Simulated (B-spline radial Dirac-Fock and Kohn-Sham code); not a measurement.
**Atomic flerovium: differential elastic cross section for electrons at 312 eV**

Calculated with a B-spline atomic structure program, using relativistic (Dirac) partial waves in the static field of the Dirac-Fock atom with Furness-McCarthy exchange, without polarisation or absorption potentials.

| θ (°) | dσ/dΩ (Å²/sr) | Sherman function |
| --- | --- | --- |
| 0 | 56.4 | 0.000 |
| 0.5 | 56.2 | 0.000 |
| 1 | 55.6 | 0.001 |
| 2 | 53.0 | 0.001 |
| 4 | 44.5 | 0.003 |
| 8 | 24.3 | 0.007 |
| 12 | 10.8 | 0.011 |
| 16 | 4.02 | 0.014 |
| 24 | 0.188 | -0.201 |
| 32 | 0.341 | -0.101 |
| 45 | 0.315 | 0.081 |
| 60 | 0.0167 | -0.944 |
| 75 | 0.0948 | -0.504 |
| 90 | 0.0445 | 0.014 |
| 105 | 0.0610 | 0.440 |
| 120 | 0.0105 | -0.438 |
| 135 | 0.121 | -0.204 |
| 150 | 0.0159 | -0.353 |
| 165 | 0.239 | 0.037 |
| 180 | 0.644 | 0.000 |

Question: What integrated cross sections go with this distribution?

Answer: The total elastic cross section is 5.88 Å², the first transport cross section 1.06 Å² and the second, weighted with (3/2) sin²θ, 1.19 Å². The mean deflection is ⟨1 − cos θ⟩ = 0.181, and 7.4 % of the collisions scatter beyond 90°.

On this grid of angles the cross section has minima near 24°, 60°, 90°, 120°, 150°, from interference among the few low partial waves with large phase shifts.
